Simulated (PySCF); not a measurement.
# Predicted spectroscopic data

[PySCF: GFN2-xTB geometry; σ from GIAO-PBE0/pcSseg-1; J: B3LYP/pcJ-1 (spin–dipole term left out of most H,H and C,H couplings); non-relativistic Hamiltonian; no solvent model; a single conformation; averaged over atoms made equivalent by symmetry, fast rotation or ring inversion]

δ = σ(ref) − σ, references computed at the same level: ¹H (σref 31.72), ¹³C (σref 186.93) vs TMS. Multiplet labels drop J under 1 Hz and among equivalent protons, and merge close values. Unscaled 3J(H,H) run several per cent high. Where no couplings were computed, multiplicities follow the n + 1 count of equivalent neighbours, and m marks all less simple cases (inequivalent or close neighbours, rings, F or P nearby). Shifts are as computed. Against solution values, carbons near 30 ppm lie about +3 ppm off and those near 130 ppm about +5 ppm. Of 1211 compounds with measured shifts, 218 miss one by over three times the rms of a fit or turn the order of signals round; such compounds aren't used in these exercises. OH and NH positions are gas-phase values without hydrogen bonding to other molecules.

**1.** `[SiH3]N([SiH3])[Si@H]1NC[SiH2]1`, CH12N2Si4. ¹H NMR (600 MHz, computed): δ 6.01 (m, 1H), 4.74 (s, 6H), 4.61 (m, 1H), 4.39 (m, 1H), 3.28 (m, 1H), 3.27 (m, 1H), 1.21 (br s, 1H). ¹³C{¹H} NMR (computed): δ 32.2.

**2.** SMILES c1ccc(CO)nc1, C6H7NO. ¹H NMR (600 MHz, computed): δ 8.87 (d, 1H), 7.97 (m, 1H), 7.37 (m, 1H), 7.34 (d, 1H), 5.22 (s, 2H), 4.38 (br s, 1H). ¹³C{¹H} NMR (computed): δ 166.4 (C), 154.0 (CH), 142.5 (CH), 126.5 (CH), 125.6 (CH), 67.0 (CH2).

**3.** SMILES C(=NCC)=O, C3H5NO. ¹H NMR (600 MHz, computed): δ 3.40 (q, J = 7.5 Hz, 2H), 1.35 (t, J = 7.5 Hz, 3H). ¹³C{¹H} NMR (computed): δ 124.0 (C), 38.9 (CH2), 21.3 (CH3).

Wall-clock times: PBE0/pcSseg-1 NMR shielding (3 runs, 10 to 19 atoms), 14 to 68 s each; B3LYP/pcJ-1 indirect spin-spin coupling (10 atoms), 22 s. They ran on one thread of Intel Xeon at 2.7 GHz (where recorded). This isn't a like-for-like benchmark. Some hosts were shared, so the times are rough.
